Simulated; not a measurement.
Species: Ar3+. Configuration: [He] 2s2 2p5 3s2 3p3 3d1 (not the ground configuration). Method: scalar-relativistic Kohn-Sham, LDA (Slater exchange, Perdew-Zunger correlation), spin-polarised, spherical densities, finite nucleus; open shells are filled with parallel spins first; Fermi nuclear charge, rms radius 3.4274 fm; computed with a radial shooting solver on a logarithmic mesh with Libxc functionals.

Normalised radial functions P(r) = r R(r), r in bohr:

| r | 2p down | 3s up | 3s down |
|---|---|---|---|
| 0.004521 | 0.0040 | 0.0698 | 0.0687 |
| 0.005793 | 0.0064 | 0.0872 | 0.0857 |
| 0.007364 | 0.0101 | 0.1074 | 0.1056 |
| 0.009362 | 0.0159 | 0.1313 | 0.1291 |
| 0.0119 | 0.0250 | 0.1587 | 0.1561 |
| 0.01513 | 0.0390 | 0.1893 | 0.1861 |
| 0.01939 | 0.0615 | 0.2226 | 0.2189 |
| 0.02465 | 0.0945 | 0.2541 | 0.2499 |
| 0.03133 | 0.1435 | 0.2805 | 0.2757 |
| 0.03983 | 0.2149 | 0.2953 | 0.2903 |
| 0.05063 | 0.3157 | 0.2898 | 0.2849 |
| 0.06437 | 0.4532 | 0.2538 | 0.2494 |
| 0.08249 | 0.6387 | 0.1737 | 0.1706 |
| 0.1049 | 0.8580 | 0.0489 | 0.0478 |
| 0.1333 | 1.1022 | -0.1176 | -0.1160 |
| 0.1695 | 1.3408 | -0.3032 | -0.2985 |
| 0.2154 | 1.5259 | -0.4630 | -0.4557 |
| 0.2761 | 1.6017 | -0.5341 | -0.5260 |
| 0.3509 | 1.5186 | -0.4484 | -0.4423 |
| 0.4461 | 1.2773 | -0.1830 | -0.1816 |
| 0.5672 | 0.9281 | 0.2219 | 0.2172 |
| 0.721 | 0.5635 | 0.6502 | 0.6388 |
| 0.9239 | 0.2670 | 0.9535 | 0.9383 |
| 1.175 | 0.0984 | 0.9964 | 0.9865 |
| 1.493 | 0.0259 | 0.8007 | 0.8049 |
| 1.898 | 0.0045 | 0.4932 | 0.5101 |
| 2.413 | 0.0005 | 0.2253 | 0.2439 |
| 3.092 | 0.0000 | 0.0689 | 0.0799 |
| 3.931 | 0.0000 | 0.0140 | 0.0178 |
| 4.997 | 0.0000 | 0.0017 | 0.0024 |

2p down: eigenvalue -304.20 eV, 0 radial nodes, <r> = 0.366 bohr, 90 % of the charge inside 0.603 bohr. 3s up: eigenvalue -72.659 eV, 2 radial nodes at r = 0.113, 0.501 bohr, <r> = 1.23 bohr, 90 % of the charge inside 1.82 bohr. 3s down: eigenvalue -67.032 eV, 2 radial nodes at r = 0.113, 0.501 bohr, <r> = 1.25 bohr, 90 % of the charge inside 1.86 bohr.

The calculation behind this took 0.15 s on one thread (processor not recorded).
